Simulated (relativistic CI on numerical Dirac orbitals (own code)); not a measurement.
What each ingredient does to the levels of Fr⁵⁵⁺

Base calculation: Dirac-Coulomb-Breit CI, KLI orbitals optimised for each configuration, model QED (radiative potential, 1s self-energy scaled to tabulated hydrogen-like ionisation energies), unscaled Slater integrals.

Configuration list (outside the closed core [Ar] 3d10): 4s2.4p2, 4s.4p3, 4s2.4p.4d, 4p4, 4s2.4d2, 4s2.4p.4f, 4s.4p2.4d, 4s2.4f2, 4s.4p2.4f, 4p2.4d2, 4s2.4d.4f, 4p3.4d, 4s.4p.4d2, 4p2.4f2, 4p3.4f, 4s.4p.4d.4f, 4s.4p.4f2, 4p2.4d.4f, 4s2.4d.5s, 4s2.4p.5s, 4s2.4f.5s, 4p3.5s, 4s2.4p.5p, 4s.4p.4d.5s, 4s2.4p.5d, 4s.4p2.5s, 4s.4p.4f.5s, 4p2.4d.5s, 4s2.4p.5f, 4s.4p2.5p, 4s2.4p.5g, 4p2.4f.5s, 4s.4p2.5d, 4s2.5s2, 4s.4p2.5f, 4s2.4p.6s. Levels of other configurations are missing.

Variants: (1) P86 correlation estimate; (2) configuration mixing switched off. Shifts of the energy above 4s2.4p2 3P_0, in eV, for the lowest level and the first level of each name with at least 55 % of one term (blank where a level changes its place among those of its configuration and J or its character, or is not in the variant):

```csv
Level,Base,Δ(1),Δ(2)
4s2.4p2 3P_0,0.000,0.000,0.000
4s2.4p2 3P_1,223.955,0.000,+0.123
4s2.4p2 1D_2,229.441,0.000,+0.508
4s2.4p.4d 3F°_2,423.966,+0.179,-0.157
4s2.4p2 3P_2,457.589,+0.001,+1.397
4s2.4p2 1S_0,469.426,+0.002,+2.047
4s.4p3 3D°_3,586.141,+0.072,+1.572
4s.4p3 3P°_0,593.387,+0.074,+3.369
4s.4p3 1D°_2,605.641,+0.078,+5.481
4s2.4p.4d 3P°_0,671.714,+0.175,-2.493
4s2.4p.4f 3G_3,700.442,-0.088,+1.524
4s2.4p.4d 3F°_4,703.137,+0.180,+0.173
4s2.4p.4d 3D°_3,726.525,+0.179,-0.385
4s2.4p.4d 1P°_1,730.396,+0.178,+0.306
4p4 3P_2,736.716,+0.145,+7.904
4s.4p2.4d 5D_0,769.117,+0.244,-2.966
4s.4p2.4d 3P_0,823.195,+0.252,+2.124
4s.4p2.4d 3G_5,828.528,+0.245,-0.809
```

At this charge energies of transitions that change n are usually good to better than 1 %, and those within a shell (Δn = 0) to a few per cent.

Ionisation energy from the two ground configurations alone: base 3556.1 eV; P86 correlation estimate 3557.53 eV. The NIST ASD value (theoretical) is 3556 eV.

LS names give the leading component of a level, which can be under half, so a name can repeat, a term be missing and a line seem to break the LS rules.

Time and hardware: 3 timed runs behind this took 2.9 to 3 s of wall time each, on one thread (processor not recorded).
